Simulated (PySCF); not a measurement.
FIPb (SMILES [F][Pb][I]), singlet, geometry from GFN2-xTB (such geometries of metal compounds can be far from the true shape) (core potentials on I, Pb); HF/def2-SVP, IEF-PCM(water) in PySCF.

A correct input:

The PySCF input:
```python
from pyscf import gto, scf, solvent

mol = gto.Mole()
mol.atom = '''
    Pb    0.52292973   -0.43120018    0.70831392
    F     1.72556379   -1.49263533   -0.64158137
    I    -1.10208137    0.92060629   -0.98693413
'''
mol.basis = 'def2-svp'
mol.ecp = {'I': 'def2-svp', 'Pb': 'def2-svp'}
mol.verbose = 4
mol.build()

mf = scf.RHF(mol)
mf = mf.PCM()
mf.with_solvent.method = 'IEF-PCM'
mf.with_solvent.eps = 78.3553
mf.kernel()
```

It converges to -587.94742 Eh.

Edit:
```diff
 mf.with_solvent.method = 'IEF-PCM'
-mf.with_solvent.eps = 78.3553
+mf.with_solvent.eps = 1.78
 mf.kernel()
```

### Question
What does the program do after this edit?

### Answer
The optical dielectric constant of water was typed for the static one. The run ends without an error, but with the wrong result: -587.93086 Eh against -587.94742 Eh for the correct input (10.39 kcal/mol).

Edit:
```diff
 mf.with_solvent.method = 'IEF-PCM'
-mf.with_solvent.eps = 78.3553
+mf.with_solvent.eps = 'water'
 mf.kernel()
```

### Question
Predict the outcome of the edited job.

### Answer
Eps was given the solvent's name. The program stops before any SCF cycle: `TypeError: unsupported operand type(s) for -: 'str' and 'float'`.
